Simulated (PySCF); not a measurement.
## Spinor energies of Ac⁴⁹⁺ (actinium, charge +49)

Start: [Kr] 4d4; 4d3/2 filled at m_j = -3/2, -1/2, +1/2, +3/2. Calculated with PySCF 2.14 in an uncontracted even-tempered set (16 s from 7.1 bohr⁻², ratio 2.8; 14 p from 9.3 bohr⁻², ratio 2.8; 9 d from 9.3 bohr⁻², ratio 2.8; 3 f from 35 bohr⁻², ratio 3): generalised Hartree-Fock with the X2C-1e Hamiltonian and a Gaussian nucleus; one run each with spin-orbit coupling (SO) switched off, then screened by Boettger's factors.

| spinor shell | electrons | ε, spin-free (eV) | ε, screened SO (eV) | weight of nominal j (screened SO) | rms radius, screened SO (bohr) |
| --- | --- | --- | --- | --- | --- |
| 1s1/2 | 2 | -109888.2 | -109818.8 | 1.000 | 0.0161 |
| 2s1/2 | 2 | -22475.7 | -22450.7 | 1.000 | 0.0650 |
| 2p1/2 | 2 | -19315.1 | -21699.5 | 1.000 | 0.0546 |
| 2p3/2 | 4 | -19315.1 | -18437.2 | 1.000 | 0.0637 |
| 3s1/2 | 2 | -7467.1 | -7456.8 | 1.000 | 0.164 |
| 3p1/2 | 2 | -6560.7 | -7121.5 | 1.000 | 0.156 |
| 3p3/2 | 4 | -6560.7 | -6344.6 | 1.000 | 0.174 |
| 3d3/2 | 4 | -5733.0 | -5828.6 | 1.000 | 0.150 |
| 4s1/2 | 2 | -3381.6 | -3377.3 | 1.000 | 0.343 |
| 4p1/2 | 2 | -3048.0 | -3241.8 | 1.000 | 0.338 |
| 4p3/2 | 4 | -3048.0 | -2971.1 | 1.000 | 0.369 |
| 4d3/2 | 4 | -2743.0 | -2765.4 | 1.000 | 0.349 |

(1) Where does 3d5/2 lie, and what is the 3d spin-orbit splitting (screened SO)?

```
   quantity     spin-free   screened SO
E (hartree)  -23972.81233  -24043.99723
        M_J             0             0
       ⟨J²⟩         4.001         0.000
       ⟨L²⟩         6.001         2.590
       ⟨S²⟩         6.000         2.590
```

Breit and QED terms are absent; they matter most for the inner s and p1/2 levels.

Densities and radii are taken from the X2C orbitals without a picture-change correction, which distorts them close to the nucleus.

Without spin-orbit coupling the j labels of p, d and f shells carry no meaning; the spin-free column gives the mean over the occupied spinors of each nl shell, and its ⟨J²⟩ belongs to a mixture of degenerate components.

Results:

(1) At -5659.1 eV, 169.52 eV above 3d3/2.

Cost: of two timed runs behind this, the shorter needed 8.8 s of wall time and the longer 22 s, on one thread of Arm Neoverse N1. The hosts were shared with other jobs, which can slow a run. Work shared with other runs, such as the integrals, isn't counted.
